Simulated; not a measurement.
Species: Rn1.5+. Configuration: [Hg] 6p(up 2.25, down 2.25) (fractional occupations, a model configuration).

Calculated with a radial shooting solver on a logarithmic mesh with Libxc functionals: scalar-relativistic Kohn-Sham, PBEsol, spin-polarised, spherical densities, point nucleus.

Energy parts (eV):
total: -640822.07
kinetic: 735418.87
electron-nucleus: -1607347.55
Hartree: 242346.62
exchange-correlation: -11240.01

Orbitals (lengths in bohr, moments of r in powers of bohr; <r^-3> diverges for s and p1/2; r(90%) holds 90 % of the orbital's charge):
| orbital | occ. | eigenvalue (eV) | <r^-3> | <1/r> | r(90%) | <r^2> |
|---|---|---|---|---|---|---|
| 1s | 2 | -98634.62 | - | 109.5 | 0.0277 | 0.0003149 |
| 2s | 2 | -17973.11 | - | 25.74 | 0.0985 | 0.004749 |
| 2p | 6 | -15237.60 | 35850 | 22.18 | 0.0948 | 0.004120 |
| 3s | 2 | -4418.759 | - | 9.523 | 0.239 | 0.03047 |
| 3p | 6 | -3645.666 | 8471 | 8.504 | 0.248 | 0.03197 |
| 3d | 10 | -2906.456 | 994.8 | 7.948 | 0.233 | 0.02652 |
| 4s | 2 | -1064.178 | - | 4.126 | 0.510 | 0.1435 |
| 4p | 6 | -811.1578 | 2142 | 3.679 | 0.552 | 0.1655 |
| 4d | 10 | -533.7517 | 225.5 | 3.317 | 0.592 | 0.1833 |
| 4f | 14 | -231.3253 | 47.99 | 2.951 | 0.639 | 0.1963 |
| 5s | 2 | -216.2083 | - | 1.793 | 1.09 | 0.6604 |
| 5p | 6 | -142.2786 | 447.6 | 1.545 | 1.25 | 0.8517 |
| 5d | 10 | -60.7223 | 34.65 | 1.223 | 1.59 | 1.320 |
| 6s | 2 | -35.6502 | - | 0.7116 | 2.61 | 3.709 |
| 6p | 4.5 | -20.4130 | 56.56 | 0.5553 | 3.33 | 5.906 |

The highest occupied level is 6p at -20.413 eV. Summed over all electrons, <r^2> = 60.05 bohr^2, which gives a Langevin (diamagnetic) susceptibility term of -47.6 x 10^-6 cm^3/mol. The density falls to 0.001 e/bohr^3 at r = 4.13 bohr.

The run behind this needed 0.43 s of wall time on one thread (processor not recorded).
